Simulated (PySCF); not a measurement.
## `O=c1cc1[SiH3]`, C$_{3}$H$_{4}$OSi

Molfile (atoms numbered from 1):
```
C3H4OSi
     RDKit          3D

  9  9  0  0  0  0  0  0  0  0999 V2000
    2.3381   -1.4905    0.4444 O   0  0  0  0  0  0  0  0  0  0  0  0
    1.6365   -0.5646    0.1745 C   0  0  0  0  0  0  0  0  0  0  0  0
    1.4235    0.7801   -0.2087 C   0  0  0  0  0  0  0  0  0  0  0  0
    0.3217    0.0118   -0.0026 C   0  0  0  0  0  0  0  0  0  0  0  0
   -1.5446   -0.0959    0.0082 Si  0  0  0  0  0  4  0  0  0  0  0  0
    1.7689    1.7525   -0.4802 H   0  0  0  0  0  0  0  0  0  0  0  0
   -1.9232   -0.4628    1.3709 H   0  0  0  0  0  0  0  0  0  0  0  0
   -2.1087    1.2018   -0.3661 H   0  0  0  0  0  0  0  0  0  0  0  0
   -1.8986   -1.1262   -0.9656 H   0  0  0  0  0  0  0  0  0  0  0  0
  1  2  2  0
  2  3  1  0
  3  4  2  0
  4  5  1  0
  4  2  1  0
  3  6  1  0
  5  7  1  0
  5  8  1  0
  5  9  1  0
M  END
```

Computed, not measured: quadratic response CAM-B3LYP/STO-3G first hyperpolarisability, Taylor convention, gas phase in PySCF. Geometry: GFN2-xTB.

(1) What is the first hyperpolarisability, and how does it disperse?

(2) Which lowest excitations, dipole and polarisabilities go with it?

## Answers

(1) In au, Taylor convention; the vector part is βᵢ = ⅓ Σⱼ (βᵢⱼⱼ + βⱼᵢⱼ + βⱼⱼᵢ); β∥ is 3/5 of the vector part along the dipole, the dipole points from − to +:
```csv
process,λ (nm),β vector norm,β∥,β HRS,depolarisation ratio
"static β(0;0,0)",∞,24.5,-14.5,14.2,2.55
"second harmonic β(−2ω;ω,ω)",1064,26.6,-15.8,15.1,2.69
"Pockels β(−ω;ω,0)",1064,25.1,-14.9,–,–
```

(2) S1 4.42 eV (f = 0.001); S2 5.49 eV (f = 0.000); S3 7.38 eV (f = 0.076); dipole 3.19 D; isotropic α 28.0 au static, 28.1 au at 1064 nm, 28.7 au at 532 nm.

Cost: the PySCF run behind this (9 atoms in its input) took 3 s of wall time on one thread of Arm Neoverse V1, with a peak memory of 0.41 GiB. The host was shared with other jobs, which can slow a run.
